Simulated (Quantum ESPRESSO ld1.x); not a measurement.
The numbers below are computed, except where a source is named.
Fr44+, 43 electrons, occupied as [Kr] 4d7. Level of theory: non-relativistic Kohn-Sham, LDA (Slater exchange, VWN5 correlation), spin-unpolarised, spherical densities, point nucleus; relativity is left out, which matters for an element this heavy (ld1.x of Quantum ESPRESSO 7.5).

Unscreened Slater integrals over Kohn-Sham orbitals (hartree).

| integral | value |
|---|---|
| F0(4d,4d) | 2.6136 |
| F2(4d,4d) | 1.3352 |
| F4(4d,4d) | 0.91070 |
| F0(4d,4p) | 2.5609 |
| F2(4d,4p) | 1.3109 |
| G1(4d,4p) | 1.5873 |
| G3(4d,4p) | 1.0285 |
| F0(4d,4s) | 2.5438 |
| G2(4d,4s) | 1.2084 |
| F0(4d,3d) | 3.3422 |
| F2(4d,3d) | 0.99707 |
| F4(4d,3d) | 0.50210 |
| G0(4d,3d) | 0.30897 |
| G2(4d,3d) | 0.39896 |
| G4(4d,3d) | 0.31674 |
| F0(4d,3p) | 3.2343 |
| F2(4d,3p) | 1.0298 |
| G1(4d,3p) | 0.26344 |
| G3(4d,3p) | 0.26767 |
| F0(4p,4p) | 2.5205 |
| F2(4p,4p) | 1.3170 |
| F0(4p,4s) | 2.5046 |
| G1(4p,4s) | 1.6850 |
| F0(4p,3d) | 3.2092 |
| F2(4p,3d) | 0.90101 |
| G1(4p,3d) | 0.28917 |
| G3(4p,3d) | 0.29160 |
| F0(4p,3p) | 3.1335 |
| F2(4p,3p) | 0.98945 |
| G0(4p,3p) | 0.26074 |
| G2(4p,3p) | 0.31581 |
| F0(4s,4s) | 2.4908 |
| F0(4s,3d) | 3.1605 |
| G2(4s,3d) | 0.27307 |
| F0(4s,3p) | 3.0893 |
| G1(4s,3p) | 0.30802 |
| F0(3d,3d) | 6.0847 |
| F2(3d,3d) | 3.1346 |
| F4(3d,3d) | 2.0248 |
| F0(3d,3p) | 5.5582 |
| F2(3d,3p) | 2.6554 |
| G1(3d,3p) | 2.7814 |
| G3(3d,3p) | 1.8702 |
| F0(3p,3p) | 5.2469 |
| F2(3p,3p) | 2.6474 |

Derived for the open shells (J is the average intra-shell exchange parameter used in DFT+U). 4d: Racah B = F2/49 - 5 F4/441 = 0.01692 hartree, C = 35 F4/441 = 0.07228 hartree, C/B = 4.27, F4/F2 = 0.682, J = (F2 + F4)/14 = 0.1604 hartree.

Timing: the run behind this took 1.3 s (wall time) on one thread (processor not recorded).
